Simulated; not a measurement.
Program: an electronic-structure code.

input.yaml

```yaml
accuracy: low
crystal:
  lattice:
    - [0.0, 5.43, 5.43]
    - [5.43, 0.0, 5.43]
    - [5.43, 5.43, 0.0]
  atoms:
    - { symbol: Si, position: [0.00701305, -0.00946349, 0.01982724] }
    - { symbol: Si, position: [0.13124291, 0.12936791, 0.11081159] }
    - { symbol: Si, position: [-0.0030549, 0.00957483, 0.48693607] }
    - { symbol: Si, position: [0.12100036, 0.11694888, 0.64271037] }
    - { symbol: Si, position: [-0.03350271, 0.49531744, -0.00043678] }
    - { symbol: Si, position: [0.10384773, 0.60836448, 0.15999043] }
    - { symbol: Si, position: [0.02388027, 0.47771284, 0.53206223] }
    - { symbol: Si, position: [0.13355664, 0.63965526, 0.62547373] }
    - { symbol: Si, position: [0.51456774, -0.0125835, -0.00444262] }
    - { symbol: Si, position: [0.62860839, 0.13143756, 0.11787446] }
    - { symbol: Si, position: [0.52998612, 0.0151032, 0.47820803] }
    - { symbol: Si, position: [0.63021203, 0.12274835, 0.62746711] }
    - { symbol: Si, position: [0.4999832, 0.50589905, -0.04345061] }
    - { symbol: Si, position: [0.58353966, 0.62159641, 0.13694602] }
    - { symbol: Si, position: [0.5056557, 0.48955165, 0.51860532] }
    - { symbol: Si, position: [0.64466607, 0.64805175, 0.59529139] }
    - { symbol: B, position: [0.76113659, 0.3385077, 0.05276815], spin: 1.0 }
magnetization:
  spin_polarized: true
basis:
  ecutwfc: 420.0
kpoints:
  mp_grid: { grid: [2, 2, 2] }
hamiltonian:
  xc: pbe
  dispersion: d3bj
  pseudopotentials: { kind: paw, paw: { folder: soft_1 } }
scf:
  occupations: { method: fermi_dirac, width: 0.02 }
  lower_state_search: "off"
  max_iter: 67
md:
  timestep: -0.5
  n_steps: 25
  ensemble: nvt_langevin
  temperature: 1680.0
  initial_velocities: maxwell_boltzmann
  seed: 336322
  friction: 0.005
```

Launched with:

```bash
$ dft run input.yaml --threads 1 --pin off --max-ram 3072MiB --backend cpu --events-out ev --progress --plain --runs-dir out
```

Q: What does the program answer?

A: The program refused the input.

```
Error: invalid value for `md.timestep`: must be finite and > 0; got -0.5 fs
```

Run time: the PBE-D3(BJ) dynamics run behind this (17 atoms in its input) lasted 0.02 s of wall time on one thread of Arm Neoverse V1. The host was shared with other jobs. The program was a development build.
